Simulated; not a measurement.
The same hydrogenolysis along the group F, Cl, Br.

Calculated with an electronic-structure code (gas phase, PBE0-D4/def2-TZVP geometries, no zero-point term in ΔE). CCSD(T)/CBS adds triple-zeta CCSD(T) − MP2 to the extrapolated MP2 energy (def2 sets, frozen cores). This one scheme is used for every species. DFT in def2-TZVPP. For Br, Ge outer-core shells are correlated without core-valence functions, which leaves a few kJ/mol of doubt a bond. Scalar relativity is left out up to krypton.

```tsv
reaction	B97M-V (kcal/mol)	CCSD(T)/CBS(def2) (kcal/mol)
`[CH3][Ge]([CH3])([CH3])[F]` + H₂ → `[CH3][GeH]([CH3])[CH3]` + H–F	16.7	14.8
`[CH3][Ge]([CH3])([CH3])[Cl]` + H₂ → `[CH3][GeH]([CH3])[CH3]` + HCl	18.3	18.9
`[CH3][Ge]([CH3])([CH3])[Br]` + H₂ → `[CH3][GeH]([CH3])[CH3]` + HBr	19.2	21.3
```

Largest T1 diagnostic: 0.010, for `[CH3][Ge]([CH3])([CH3])[F]`.

Wall times of runs on species here: PBE0-D4/def2-TZVP vibrational analysis (8 runs), 0.15 s to 4 min each. They ran on 2 to 4 threads of various AMD EPYC, Arm Neoverse and Intel Xeon processors (where recorded), plus one NVIDIA H100 GPU for 2 of the runs. Some shared hosts and GPUs; development build.
